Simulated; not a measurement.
Results of a calculation; reference values are marked as such.
Effect of the nuclear size on the californium ion Cf2+, [Rn] 5f10. Level of theory: Dirac Kohn-Sham, relativistic LDA (MacDonald-Vosko exchange, VWN5 correlation), spin-unpolarised, spherical densities, finite nucleus; open shells fill j = l - 1/2 first; Fermi nuclear charge, rms radius 5.84 fm (a radial shooting solver on a logarithmic mesh with Libxc functionals). The rms radius is varied about that value; shifts are against it.

| rms radius (fm) | total energy shift (eV) | density at nucleus (e/bohr^3) | 1s1/2 shift (meV) | 2s1/2 shift (meV) | 5p1/2 shift (meV) | 6s1/2 shift (meV) | 6p1/2 shift (meV) | 5f7/2 shift (meV) | 7s1/2 (empty) shift (meV) |
|---|---|---|---|---|---|---|---|---|---|
| 5.1949 | -134 | 1.089e+07 | -50600 | -9100 | -13.8 | -32.4 | -2.28 | 1.96 | -4.67 |
| 5.4929 | -73.2 | 1.05e+07 | -27600 | -4970 | -7.57 | -17.7 | -1.25 | 1.07 | -2.55 |
| 5.8435 | 0 | 1.008e+07 | 0.000 | 0.000 | 0.000 | 0.000 | 0.000 | 0.000 | 0.000 |
| 6.3285 | 104 | 9.564e+06 | 39100 | 7040 | 10.8 | 25.0 | 1.78 | -1.51 | 3.61 |
| 6.5681 | 156 | 9.333e+06 | 58900 | 10600 | 16.2 | 37.7 | 2.67 | -2.28 | 5.43 |

Slopes of the eigenvalues against <r^2> in GHz/fm^2, as finite differences over the two radii next to the reference (eigenvalue slopes, not the field-shift constants of lines): 1s1/2 1630000, 2s1/2 294000, 5p1/2 449, 6s1/2 1050, 6p1/2 74.0, 5f7/2 -63.2, 7s1/2 (empty) 151.

Time and hardware: 5 timed runs behind this took 0.28 to 0.29 s of wall time each (median 0.29 s), on one thread (processor not recorded).
